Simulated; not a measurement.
Wavefunction ladder for C$_{5}$H$_{5}$F$_{3}$ (`FC1=CC(F)(F)CC1`)

```json
{"atom": "F1", "x (Å)": "-1.981", "y (Å)": "0.045", "z (Å)": "-1.741"}
{"atom": "C2", "x (Å)": "-1.044", "y (Å)": "-0.007", "z (Å)": "-0.806"}
{"atom": "C3", "x (Å)": "-1.234", "y (Å)": "-0.382", "z (Å)": "0.450"}
{"atom": "C4", "x (Å)": "0.069", "y (Å)": "-0.333", "z (Å)": "1.160"}
{"atom": "F5", "x (Å)": "-0.001", "y (Å)": "0.397", "z (Å)": "2.311"}
{"atom": "F6", "x (Å)": "0.459", "y (Å)": "-1.582", "z (Å)": "1.563"}
{"atom": "C7", "x (Å)": "1.076", "y (Å)": "0.272", "z (Å)": "0.176"}
{"atom": "C8", "x (Å)": "0.349", "y (Å)": "0.362", "z (Å)": "-1.171"}
{"atom": "H9", "x (Å)": "-2.155", "y (Å)": "-0.707", "z (Å)": "0.910"}
{"atom": "H10", "x (Å)": "1.971", "y (Å)": "-0.348", "z (Å)": "0.137"}
{"atom": "H11", "x (Å)": "1.359", "y (Å)": "1.259", "z (Å)": "0.540"}
{"atom": "H12", "x (Å)": "0.389", "y (Å)": "1.361", "z (Å)": "-1.614"}
{"atom": "H13", "x (Å)": "0.744", "y (Å)": "-0.335", "z (Å)": "-1.915"}
```

Total charge 0; spin multiplicity 1. The structure was optimised at the PBE0-D4/def2-TZVP level. Frozen core, restricted reference.

```
     basis     HF (Eh)  MP2 corr.  CCSD corr.       (T)  CCSD(T) total
  def2-SVP  -490.16821   -1.20599    -1.25305  -0.03506     -491.45632
def2-TZVPP  -490.75896   -1.54107           –         –              –
def2-QZVPP  -490.77995   -1.66529           –         –              –
```

Wall-clock times of runs on this molecule (13 atoms): PBE0-D4/def2-TZVPP single point, 5 s; MP2/def2-TZVPP single point, 8 s; CCSD(T)/def2-SVP single point, 32 s; MP2/def2-QZVPP single point, 51 s; PBE0-D4/def2-TZVP relaxation, 83 s. They ran on 4 threads of Arm Neoverse V1. The hosts were shared with other jobs. The program was a development build.
